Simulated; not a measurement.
Correlation energies from several functionals, in hartree. Species: Mc [Rn] 5f14 6d10 7s2 7p3; K18+ 1s1; K4+ [Ne] 3s2 3p3; Ba+ [Xe] 6s1. Method: non-relativistic Kohn-Sham, r2SCAN, spin-polarised, spherical densities, point nucleus; meta-GGA in the generalised Kohn-Sham scheme; computed with a radial shooting solver on a logarithmic mesh with Libxc functionals. Every spin shell is full or empty, so the densities are truly spherical. Functionals are evaluated on that one density, not self-consistently.

| functional | Mc | K18+ | K4+ | Ba+ |
|---|---|---|---|---|
| PW92 | -12.517 | -0.058909 | -1.2618 | -5.3192 |
| PZ | -12.534 | -0.059565 | -1.2548 | -5.3199 |
| Wigner | -6.1781 | 0 | -0.71600 | -2.9135 |
| Chachiyo | -12.395 | -0.058565 | -1.2371 | -5.2519 |
| PBEsol | -8.4614 | -0.0086985 | -0.67540 | -3.3754 |
| LYP | -6.3898 | 0 | -0.63250 | -2.8065 |
| P86 | -8.5179 | -0.023219 | -0.66011 | -3.3921 |
| AM05 | -11.885 | -0.051363 | -1.1453 | -4.9635 |
| revTPSS | -7.6651 | 0 | -0.59339 | -3.0220 |
| r2SCAN | -7.6660 | 0 | -0.57926 | -3.0025 |
| Tao-Mo | -7.4865 | 0 | -0.52827 | -2.8892 |

Cost: 4 timed runs behind this took 0.08 to 0.51 s of wall time each, on one thread (processor not recorded).
